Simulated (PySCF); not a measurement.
From one molecule to another.

First species: C6H14OSi2.
Structure used (GFN2-xTB), in Å, numbered top down from 1:
```
atom  x, y, z in Å
C1    -3.1598   -0.6409   -0.8773
C2    -1.8200   -0.2938   -0.3128
C3    -0.7668    0.1068   -1.0229
Si4    0.7133    0.4390    0.0765
C5     1.2954    2.2435    0.2071
O6     2.0077   -0.4764   -0.3051
Si7    3.4449   -1.0660   -0.7449
C8    -0.1946   -0.2723    1.5950
C9    -1.6694   -0.3794    1.1831
H10   -3.1800   -0.4944   -1.9541
H11   -3.9332   -0.0217   -0.4225
H12   -3.4004   -1.6815   -0.6592
H13   -0.8256    0.2092   -2.0948
H14    0.4895    2.9096    0.4959
H15    2.0914    2.3404    0.9391
H16    1.6871    2.5869   -0.7454
H17    4.3917   -0.7539    0.3262
H18    3.2511   -2.5055   -0.9041
H19    3.8318   -0.4191   -1.9988
H20    0.1949   -1.2626    1.8263
H21   -0.0955    0.3226    2.4998
H22   -2.2399    0.4429    1.6259
H23   -2.1185   -1.3063    1.5500
```

Second species: C2H9F3OSi4.
SMILES: `O=C([Si@H]([SiH3])[SiH2][SiH3])C(F)(F)F`

Levels: PBE0/pcSseg-1 for HOMO energy, LUMO energy and HOMO–LUMO gap. Geometries: GFN2-xTB. All species are isolated and taken at one optimised geometry, non-relativistic unless stated; the electronic structure was computed with PySCF and density fitting.

Dipoles, sizes and rotational constants follow the conformer. The torsions of the flexible species, by atom-mapped SMILES:
- `[O:1]=[C:2]([Si@H:3]([SiH3:4])[SiH2:5][SiH3:6])[C:7]([F:8])([F:9])[F:10]`: O1–C2–Si3–Si4 85°, C2–Si3–Si5–Si6 30°, O1–C2–C7–F8 -7°

The conformers of `CC1=C[Si@](C)(O[SiH3])CC1` aren't listed.

| property | column X | column Y |
| --- | --- | --- |
| HOMO energy | -7.08 eV | -7.92 eV |
| LUMO energy | 0.19 eV | -2.49 eV |
| HOMO–LUMO gap | 7.27 eV | 5.43 eV |

Question: Which column belongs to which species?

Answer: Column X is the first species and column Y the second. The first has 23 atoms and 86 electrons, the second 19 and 112.

Question: How does each property change from the first species to the second?

Answer: HOMO energy -0.84 eV; LUMO energy -2.68 eV; HOMO–LUMO gap -1.84 eV.

Of two timed runs behind this (PBE0/pcSseg-1 NMR shielding; inputs of 19 to 23 atoms), the shorter took 1.9 min of wall time and the longer 3.4 min, on one thread of Arm Neoverse N1 or Intel Xeon at 2.5 GHz. The hosts were shared with other jobs.
